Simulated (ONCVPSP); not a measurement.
# How hard is this uranium (U) ONCV potential?

U, optimised norm-conserving Vanderbilt (ONCV), made with ONCVPSP 4.0.1 (PBE, scalar-relativistic). Core [Xe] 4f14, reference 5d10 5f2.5 6s2 6p6 6d1.5 7s2. Waves: 6s+7s: rc 2.40 bohr, ncon 3, nbas 7, qcut 5.6 1/bohr, 2 projectors; 6p: rc 2.50 bohr, ncon 4, nbas 8, qcut 5.1 1/bohr, 2 projectors, debl 0.4 Ha; 5d+6d: rc 1.55 bohr, ncon 3, nbas 7, qcut 11.7 1/bohr, 2 projectors; 5f: rc 1.75 bohr, ncon 4, nbas 9, qcut 9.8 1/bohr, 2 projectors, debl 3.2 Ha. Local part: polynomial inside 1.35 bohr (lpopt 5, dvloc0 4 Ha). Core correction: Teter function fitted to the true core (icmod 2), fcfact 0.65.

In the p channel the program set the typed energies aside and used -0.892, 0.250 Ha.

Q: For each optimised wave give the share of its norm inside rc, the residual kinetic energy above qcut (Ha) and the cutoffs (Ha) for errors of 10, 1, 0.1 and 0.01 mHa per electron.

A:

```
         wave  norm inside rc  residual KE  10 mHa  1 mHa  0.1 mHa  0.01 mHa
           6s           0.963      4.6e-07     7.5   10.2     12.0      13.5
           7s           0.087      3.3e-07     6.1    9.4     11.7      13.4
           6p           0.877      5.3e-06     3.8    8.5     10.7      12.4
p projector 2           0.140      1.6e-05     3.7    8.9     11.4      14.8
           5d           0.971      2.6e-09    35.6   43.2     49.8      55.4
           6d           0.062      1.3e-09    28.3   37.4     45.5      51.9
           5f           0.748      1.7e-06    31.3   37.1     41.6      45.2
f projector 2           0.151      1.8e-05    33.5   39.9     44.7      55.7
```

The occupied waves need 43 Ha and 50 Ha for 1 and 0.1 mHa. Note: ghosts flagged at negative energy: s at -17.4 eV; GHOST(+) flagged for p at 78.6 eV. A true bound ghost makes a file unfit for plane-wave use.

Timing: the ONCVPSP run behind this took 5.8 s of wall time on one thread (processor not recorded).
